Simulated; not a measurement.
The chlorine ion Cl2+, configuration [Ne] 3s2 3p2.75 4f0.25 (fractional occupations, a model configuration).

Method: scalar-relativistic Kohn-Sham, BLYP, spin-unpolarised, spherical densities, point nucleus; computed with a radial shooting solver on a logarithmic mesh with Libxc functionals.

Energy parts (eV):
part                      energy
total                 -12515.564
kinetic                12574.092
electron-nucleus      -29414.283
Hartree                 5070.043
exchange-correlation    -745.417

Orbitals (lengths in bohr, moments of r in powers of bohr):
| orbital | occ. | eigenvalue (eV) | <r> | <r^2> |
|---|---|---|---|---|
| 1s | 2 | -2784.689 | 0.09096 | 0.01113 |
| 2s | 2 | -283.4095 | 0.4440 | 0.2342 |
| 2p | 6 | -222.6637 | 0.4062 | 0.2056 |
| 3s | 2 | -47.0021 | 1.429 | 2.349 |
| 3p | 2.75 | -33.6687 | 1.583 | 2.926 |
| 4f | 0.25 | -4.9765 | 6.721 | 50.77 |

The highest occupied level is 4f at -4.977 eV. The density falls to 0.001 e/bohr^3 at r = 3.29 bohr. Summed over all electrons, <r^2> = 27.16 bohr^2, which gives a Langevin (diamagnetic) susceptibility term of -21.5 x 10^-6 cm^3/mol.

The run behind this took 0.07 s on one thread (processor not recorded).
